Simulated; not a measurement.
The gradient vanishes at this geometry of H3S2Si2 (charge +1).

```xyz
7

S      0.3040     0.0901     1.6461
Si     1.4281    -0.4338     0.0283
S      0.2617    -0.2630    -1.6347
Si    -1.1225     0.3409    -0.0222
H      2.8293    -0.8586     0.0559
H     -2.2146    -0.6266     0.0960
H     -1.4860     1.7512    -0.1693
```
Charge +1, spin multiplicity 1.

**Question.** Minimum or saddle, according to frozen-core MP2/def2-TZVP, restricted as run?

**Answer.** Minimum. Vibrational wavenumbers (cm⁻¹): 146, 325, 417, 458, 516, 583, 597, 606, 632, 718, 854, 952 (the lowest ones).
